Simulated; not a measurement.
A set of 12 reactions (redistribution), with CCSD(T)/CBS values in kJ/mol:

```tsv
reaction	ΔE
`O[SiH2]S[SiH3]` + `C#CC1[SiH2]S1` → `C#C[SiH2]S[SiH3]` + `OC1[SiH2]S1`	132.1
`C=CN[SiH2]S` + `C=[N][GeH3]` → `C=N[SiH2]S` + `C=C[NH][GeH3]`	15.0
`[CH3][AlH][SnH2][SiH3]` + `SBS` → `[CH3][AlH][BH]S` + `[SiH3][SnH2][SH]`	86.1
`CC(C)[O][Sn][OH]` + `CNBCl` → `CC(C)[O][Sn][Cl]` + `CNBO`	-97.6
`[NH2][SnH]([OH])[Cl]` + `[F][Zn][CH2]S` → `[NH2][SnH]([OH])[SH]` + `[F][Zn][CH2]Cl`	50.5
`[OH][SnH]([OH])[OH]` + `C[SiH](F)[SeH]` → `[CH3][Sn]([OH])([OH])[OH]` + `F[SiH2][SeH]`	7.0
`BN=C` + `[SiH3]CC=[Se]` → `C=NBC[SiH3]` + `C=[Se]`	-21.2
`BN=C` + `C=C[N]([GeH3])[SiH2]Cl` → `B[N]([GeH3])C=C` + `C=N[SiH2]Cl`	-8.0
`O[SiH](O)O` + `F[Si](F)(F)O[Si](Cl)(Cl)Cl` → `O[SiH](O)O[Si](F)(F)F` + `O[Si](Cl)(Cl)Cl`	-9.1
`PP` + `[SH][GeH2][SH]` → `[PH2][GeH2][SH]` + `PS`	16.2
`C=C[Si@@H](N)O[Si@H](N)Cl` + `[CH3][GeH2][F]` → `N[SiH](Cl)[GeH2][F]` + `C=C[SiH](N)OC`	224.9
`FC[S][AlH2]` + `CC(C)S[SiH3]` → `[CH3][AlH][S]CF` + `CCS[SiH3]`	-28.6
```

Calculated with an electronic-structure code (gas phase, PBE0-D4/def2-TZVP geometries, no zero-point term in ΔE). CCSD(T)/CBS is the MP2 limit (def2-TZVPP, def2-QZVPP) plus CCSD(T) − MP2 in def2-TZVPP, frozen cores. This one scheme is used for every species. DFT in def2-TZVPP. B3LYP here is the variant with VWN-RPA as its local correlation; programs differ in this. def2 core potentials past Kr. For Ge, Se, Sn outer-core shells are correlated without core-valence functions, which leaves a few kJ/mol of doubt a bond. Scalar relativity is left out up to krypton. Each species was taken in one conformer, which may not be the lowest. Close contacts that the SMILES don't draw, and that count in the energies: Al···F 2.00 Å in `FC[S][AlH2]`.

Question: Give the mean, mean absolute and largest difference (level minus CCSD(T)/CBS, kJ/mol) for: r2SCAN-D4, PBE0-D4, ωB97X-V, ωB97M-V, B2PLYP, PBE, PBE0, B3LYP, SCS-MP2/def2-TZVPP, CCSD(T)/def2-TZVPP, HF/def2-QZVPP, SCS-MP2/def2-QZVPP, HF/CBS(def2), MP2/CBS(def2). (An estimate is asked.)

Answer: The calculation gave: 
| level | mean | mean absolute | largest |
| --- | --- | --- | --- |
| r2SCAN-D4 | 1.5 | 4.5 | 12.9 |
| PBE0-D4 | -0.7 | 5.6 | -19.0 |
| ωB97X-V | -0.6 | 2.5 | -10.8 |
| ωB97M-V | 0.2 | 2.0 | 7.3 |
| B2PLYP | -0.3 | 2.7 | -9.3 |
| PBE | -2.6 | 8.4 | -34.9 |
| PBE0 | -1.8 | 5.8 | -22.1 |
| B3LYP | -2.5 | 5.1 | -18.1 |
| SCS-MP2/def2-TZVPP | 1.3 | 2.3 | 5.0 |
| CCSD(T)/def2-TZVPP | 0.3 | 1.1 | 2.6 |
| HF/def2-QZVPP | -2.5 | 7.6 | -17.7 |
| SCS-MP2/def2-QZVPP | 1.2 | 2.2 | 6.5 |
| HF/CBS(def2) | -2.5 | 7.7 | -17.7 |
| MP2/CBS(def2) | 2.7 | 3.2 | 10.8 |

The largest T1 diagnostic in the set is 0.016, for `BN=C` (customary mark 0.02).

CCSD(T)/CBS is a level of theory with its own doubt, and the functionals carry their triple-zeta basis error, so these figures describe this set and don't rank the functionals.

Wall times of runs on species here (4 to 17 atoms): PBE0-D4/def2-TZVPP single point (47 runs), 0.55 to 25 s each on 2 to 4 threads, plus one NVIDIA H100 GPU for 9 of the runs; wB97X-V/def2-TZVPP single point (47 runs), 1.4 to 34 s each on 2 to 4 threads, plus one NVIDIA H100 GPU for 9 of the runs; wB97M-V/def2-TZVPP single point (47 runs), 2 to 85 s each on 2 to 4 threads, plus one NVIDIA H100 GPU for 9 of the runs; MP2/def2-QZVPP single point (41 runs), 4 to 70 s each on 2 to 4 threads, plus one NVIDIA H100 GPU for 9 of the runs; CCSD(T)/def2-QZVPP single point (4 runs), 26 to 47 s each on 2 to 4 threads, plus one NVIDIA H100 GPU for one of the runs; PBE0-D4/def2-TZVP vibrational analysis (34 runs), 11 s to 6.7 min each on 2 to 4 threads, plus one NVIDIA H100 GPU for 2 of the runs. They ran on various AMD EPYC, Arm Neoverse and Intel Xeon processors (where recorded). Some hosts and some GPUs were shared, and the program was a development build.
